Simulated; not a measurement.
One elementary step

Start structure (CH₅BO₂, singlet), relaxed at PBE0-D4/def2-TZVP:

B1  (-1.075, 0.254, 0.232)
O2  (-0.504, 1.465, -0.028)
O3  (-0.329, -0.868, 0.167)
C4  (1.045, -0.801, -0.169)
H5  (1.188, -0.367, -1.162)
H6  (-2.233, 0.143, 0.520)
H7  (-1.126, 2.191, 0.047)
H8  (1.434, -1.819, -0.161)
H9  (1.599, -0.198, 0.555)
(Å)

The step: CH₅BO₂ ([CH3][O][BH][OH]) → CH₃BO ([BH]1[CH2][O]1) + H₂O (still joined by a long B–O bond); bonds formed: B1–C4, O2–H5; bonds broken: C4–H5; bonds weakened to dative contacts: B1–O2. Basis: def2-TZVPP and def2-QZVPP; cores frozen in the correlated methods. Extrapolation: Hartree–Fock as exp(−7.88 √X), correlation as X^−2.97. Energies below are by CCSD(T) at an estimated basis limit (MP2 extrapolated from triple and quadruple zeta, plus CCSD(T) − MP2 in triple zeta).

**Question.** What are the electronic barrier and the energy of the step, from the start structure to the end structure? (To be estimated.)

**Answer.** Computed: Barrier 361.9 kJ/mol; step energy 275.8 kJ/mol (uphill); reverse barrier, their difference, 86.1 kJ/mol. Barrier and step energy count from the start structure, the reverse barrier from the end structure.

The saddle point: One imaginary mode of 1423i cm⁻¹.
| pair | start (Å) | saddle (Å) | end (Å) |
| --- | --- | --- | --- |
| B1–C4 | 2.40 | 1.63 | 1.53 |
| O2–H5 | 2.74 | 1.19 | 0.97 |
| B1–O2 | 1.36 | 1.59 | 1.72 |
| C4–H5 | 1.09 | 1.56 | 2.72 |

Zero-point energy (harmonic, PBE0-D4): ZPE is 186.2 kJ/mol at the start and 171.3 kJ/mol at the saddle, so the barrier goes from 361.9 to 347.0 kJ/mol.

The T1 diagnostic stays at or below 0.014.

Labels in which every atom is bracketed show which atoms are joined, not bond orders.

For scale, one of the runs: CCSD(T)/def2-TZVPP, 194 basis functions, launched by `dft run in.yaml --threads 2 --pin off --events-out ev --progress --plain --max-ram 4352MiB`. The run took 45 s on 2 CPU threads of an Intel Xeon Platinum 8259CL (shared host), with 2.4 GiB of host memory at its peak.
